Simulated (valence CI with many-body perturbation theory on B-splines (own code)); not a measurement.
# Forbidden lines of Hs57+

Computed by configuration interaction combined with many-body perturbation theory (CI+MBPT): five valence electrons over a frozen Dirac-Fock core [Kr] 4d10, a basis of 7 s, 7 p, 7 d, 7 f, 4 g, 2 h functions for each j, with the one-electron correlation potential Σ1, the two-electron term Σ2, the three-electron term Σ3, Breit, model QED; selected CI, second order for the rest (own B-spline code, finite nucleus).

No measured spectrum was set against this ion. As an estimate, large intervals hold to a few tenths of a per cent, small ones and those within an open d or f shell to about a per cent. Among the levels kept, up to 460 cm⁻¹ of a level comes from second order outside the variational space, and about a tenth of that is noise between levels of different J, which matters for small intervals. Only levels of the ground parity were solved; by the run's estimate the other parity begins above the list, which can be wrong where configurations are misplaced. The start configuration was taken from a lighter ion of the sequence.

Lines 1 to 50 of 120 in falling wavelength, among levels below 85.533 eV, chosen from the decays that carry over 1 % of a level's rate. Wavelengths and rates use the calculated energies. Electric multipoles are in the length gauge, E1 and E2 with the static RPA response of the core. Weak lines are less certain than strong ones. Lines between different terms over intervals too small for the method are left out, as are lines whose strength nearly cancels. Branching is blank where the lifetime is uncertain.

Levels are named by their leading jj configuration (3d3/2^4 stands for four electrons in 3d with j = 3/2), which in mixed levels can hold well under half, so a name can repeat and another be missing. Letters in brackets count levels of one name in rising energy.

| λ vac (nm) | Upper | Lower | Type | A (s⁻¹) | Branch % |
| --- | --- | --- | --- | --- | --- |
| 1577 | (4f5/2^4 4f7/2) J=13/2 | (4f5/2^4 4f7/2) J=11/2 [a] | M1 | 2.91e+00 | 1.2 |
| 1104 | (4f5/2^3 4f7/2^2) J=17/2 [b] | (4f5/2^3 4f7/2^2) J=15/2 [b] | M1 | 6.06e+00 | 1.4 |
| 774.2 | (4f5/2^4 4f7/2) J=11/2 [a] | (4f5/2^4 4f7/2) J=9/2 [a] | M1 | 3.00e+01 | 100.0 |
| 501.4 | (4f5/2^4 4f7/2) J=1/2 | (4f5/2^4 4f7/2) J=3/2 [a] | M1 | 3.30e+02 | 85.3 |
| 396.2 | (4f5/2^4 4f7/2) J=9/2 [b] | (4f5/2^4 4f7/2) J=7/2 [b] | M1 | 2.40e+02 | 5.0 |
| 324.3 | (4f5/2^4 4f7/2) J=13/2 | (4f5/2^4 4f7/2) J=15/2 | M1 | 2.38e+02 | 98.8 |
| 318.4 | (4f5/2^4 4f7/2) J=11/2 [b] | (4f5/2^4 4f7/2) J=9/2 [b] | M1 | 2.77e+02 | 9.4 |
| 297.4 | (4f5/2^3 4f7/2^2) J=21/2 | (4f5/2^3 4f7/2^2) J=17/2 [a] | E2 | 3.31e-07 |  |
| 293.5 | (4f5/2^3 4f7/2^2) J=19/2 | (4f5/2^3 4f7/2^2) J=17/2 [a] | M1 | 4.94e+02 | 97.2 |
| 243.2 | (4f5/2^3 4f7/2^2) J=17/2 [b] | (4f5/2^3 4f7/2^2) J=17/2 [a] | M1 | 1.75e+01 | 4.1 |
| 232.5 | (4f5/2^4 4f7/2) J=5/2 [b] | (4f5/2^4 4f7/2) J=7/2 [b] | M1 | 6.70e+02 | 1.3 |
| 195.8 | (4f5/2^4 4f7/2) J=9/2 [b] | (4f5/2^4 4f7/2) J=11/2 [a] | M1 | 4.77e+02 | 10.0 |
| 171.9 | (4f5/2^3 4f7/2^2) J=17/2 [b] | (4f5/2^3 4f7/2^2) J=15/2 [a] | M1 | 1.36e+01 | 3.2 |
| 171.5 | (4f5/2^4 4f7/2) J=9/2 [a] | (4f5/2^4 4f7/2) J=7/2 [a] | M1 | 3.70e+03 | 99.0 |
| 163.9 | (4f5/2^3 4f7/2^2) J=13/2 [c] | (4f5/2^3 4f7/2^2) J=11/2 [a] | M1 | 1.98e+03 | 1.3 |
| 156.3 | (4f5/2^4 4f7/2) J=9/2 [b] | (4f5/2^4 4f7/2) J=9/2 [a] | M1 | 6.12e+02 | 12.8 |
| 131.3 | (4f5/2^4 4f7/2) J=11/2 [b] | (4f5/2^4 4f7/2) J=13/2 | M1 | 1.58e+03 | 53.8 |
| 127.4 | (4f5/2^3 4f7/2^2) J=5/2 [c] | (4f5/2^3 4f7/2^2) J=3/2 [a] | M1 | 4.58e+03 | 2.3 |
| 121.2 | (4f5/2^4 4f7/2) J=11/2 [b] | (4f5/2^4 4f7/2) J=11/2 [a] | M1 | 7.32e+02 | 24.8 |
| 119.6 | (4f5/2^4 4f7/2) J=7/2 [b] | (4f5/2^4 4f7/2) J=5/2 [a] | M1 | 8.35e+03 | 34.4 |
| 106.8 | (4f5/2^3 4f7/2^2) J=15/2 [c] | (4f5/2^3 4f7/2^2) J=15/2 [a] | M1 | 2.10e+03 | 2.3 |
| 104.8 | (4f5/2^4 4f7/2) J=11/2 [b] | (4f5/2^4 4f7/2) J=9/2 [a] | M1 | 3.50e+02 | 11.9 |
| 103.0 | (4f5/2^4 4f7/2) J=7/2 [b] | (4f5/2^4 4f7/2) J=7/2 [a] | M1 | 4.76e+03 | 19.6 |
| 84.61 | (4f5/2^4 4f7/2) J=5/2 [b] | (4f5/2^4 4f7/2) J=3/2 [a] | M1 | 4.92e+03 | 9.2 |
| 83.31 | (4f5/2^4 4f7/2) J=3/2 [b] | (4f5/2^4 4f7/2) J=1/2 | M1 | 4.73e+02 | 4.8 |
| 81.77 | (4f5/2^4 4f7/2) J=9/2 [b] | (4f5/2^4 4f7/2) J=7/2 [a] | M1 | 3.45e+03 | 72.2 |
| 79.25 | (4f5/2^4 4f7/2) J=7/2 [c] | (4f5/2^4 4f7/2) J=5/2 [b] | M1 | 4.17e+03 | 13.9 |
| 78.99 | (4f5/2^4 4f7/2) J=5/2 [b] | (4f5/2^4 4f7/2) J=5/2 [a] | M1 | 4.38e+03 | 8.2 |
| 71.44 | (4f5/2^4 4f7/2) J=3/2 [b] | (4f5/2^4 4f7/2) J=3/2 [a] | M1 | 8.75e+02 | 8.9 |
| 71.40 | (4f5/2^4 4f7/2) J=5/2 [b] | (4f5/2^4 4f7/2) J=7/2 [a] | M1 | 3.43e+03 | 6.4 |
| 69.47 | (4f5/2^4 4f7/2) J=7/2 [c] | (4f5/2^4 4f7/2) J=9/2 [b] | M1 | 2.14e+03 | 7.1 |
| 67.39 | (4f5/2^4 4f7/2) J=3/2 [b] | (4f5/2^4 4f7/2) J=5/2 [a] | M1 | 8.12e+02 | 8.3 |
| 63.78 | (4f5/2^3 4f7/2^2) J=13/2 [a] | (4f5/2^4 4f7/2) J=11/2 [b] | M1 | 6.51e+03 | 1.5 |
| 59.10 | (4f5/2^4 4f7/2) J=7/2 [c] | (4f5/2^4 4f7/2) J=7/2 [b] | M1 | 1.09e+03 | 3.6 |
| 56.68 | (4f5/2^3 4f7/2^2) J=7/2 [a] | (4f5/2^4 4f7/2) J=9/2 [b] | M1 | 1.01e+04 | 1.3 |
| 55.34 | (4f5/2^3 4f7/2^2) J=11/2 [a] | (4f5/2^4 4f7/2) J=9/2 [b] | M1 | 1.66e+04 | 3.4 |
| 54.03 | (4f5/2^3 4f7/2^2) J=9/2 [b] | (4f5/2^4 4f7/2) J=11/2 [b] | M1 | 1.73e+04 | 4.4 |
| 53.64 | (4f5/2^3 4f7/2^2) J=5/2 [b] | (4f5/2^4 4f7/2) J=5/2 [b] | M1 | 2.75e+04 | 4.3 |
| 53.45 | (4f5/2^3 4f7/2^2) J=3/2 [b] | (4f5/2^4 4f7/2) J=3/2 [b] | M1 | 4.01e+04 | 12.6 |
| 49.59 | (4f5/2^3 4f7/2^2) J=7/2 [a] | (4f5/2^4 4f7/2) J=7/2 [b] | M1 | 6.44e+04 | 8.1 |
| 48.09 | (4f5/2^4 4f7/2) J=7/2 [c] | (4f5/2^4 4f7/2) J=9/2 [a] | M1 | 4.45e+03 | 14.8 |
| 47.87 | (4f5/2^3 4f7/2^2) J=3/2 [b] | (4f5/2^4 4f7/2) J=5/2 [b] | M1 | 5.34e+04 | 16.7 |
| 46.94 | (4f5/2^3 4f7/2^2) J=7/2 [b] | (4f5/2^4 4f7/2) J=9/2 [b] | M1 | 7.32e+03 | 2.0 |
| 46.19 | (4f5/2^3 4f7/2^2) J=9/2 [b] | (4f5/2^4 4f7/2) J=9/2 [b] | M1 | 1.33e+05 | 34.1 |
| 45.97 | (4f5/2^3 4f7/2^2) J=9/2 [a] | (4f5/2^4 4f7/2) J=9/2 [a] | M1 | 7.34e+04 | 7.6 |
| 45.67 | (4f5/2^3 4f7/2^2) J=15/2 [a] | (4f5/2^4 4f7/2) J=13/2 | M1 | 5.29e+04 | 11.3 |
| 45.46 | (4f5/2^3 4f7/2^2) J=9/2 [d] | (4f5/2^4 4f7/2) J=11/2 [b] | M1 | 2.83e+04 | 6.9 |
| 45.37 | (4f5/2^3 4f7/2^2) J=11/2 [c] | (4f5/2^4 4f7/2) J=11/2 [b] | M1 | 2.43e+05 | 62.5 |
| 44.36 | (4f5/2^3 4f7/2^2) J=11/2 [a] | (4f5/2^4 4f7/2) J=13/2 | M1 | 5.82e+03 | 1.2 |
| 43.71 | (4f5/2^3 4f7/2^2) J=9/2 [c] | (4f5/2^4 4f7/2) J=9/2 [b] | M1 | 8.45e+03 | 3.2 |

Timing: the calculation behind this took 14 min of wall time on one thread of Arm Neoverse N1. The host was shared, so the time is rough.
